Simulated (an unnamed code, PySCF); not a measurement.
Sb(Cl)2(Me) (CH₃Cl₂Sb), SMILES [Sb]([Cl])([CH3])[Cl].

Geometry optimised at B3LYP-D3(BJ)/def2-SVP. The geometry has at least one imaginary mode, so it is a saddle point at that level. The structure was generated by enumeration; whether it is a known compound was not checked. The def2 effective core potentials stand for the cores of Sb; spin–orbit coupling is left out.

Vertical ionisation energy (IE) and electron affinity (EA) in eV. Rows of orbital energies are one-electron estimates. Where ΔSCF, EOM or ADC give a negative EA the extra electron is unbound and the value depends on the basis.

| level | IE | EA |
|---|---|---|
| −ε(HOMO), −ε(LUMO), r2SCAN/def2-TZVP (PySCF) | 6.89 | 2.41 |
| −ε(HOMO), −ε(LUMO), PBE/def2-TZVP (PySCF) | 6.61 | 2.56 |
| ΔSCF, CAM-B3LYP/def2-SVPD (unnamed code), final states of multiplicity 2 and 2 | 9.89 | 0.35 |
| ΔSCF, PBE/def2-SVPD (unnamed code), final states of multiplicity 2 and 2 | 9.43 | 0.32 |

Question: What vertical singlet–triplet gap does ΔSCF give with CAM-B3LYP/def2-SVPD (unnamed code) and with PBE/def2-SVPD (unnamed code)? (An estimate is asked for; the answer gives what the named calculation found.)

Answer: 4.05 and 3.75 eV (triplet above singlet where positive).
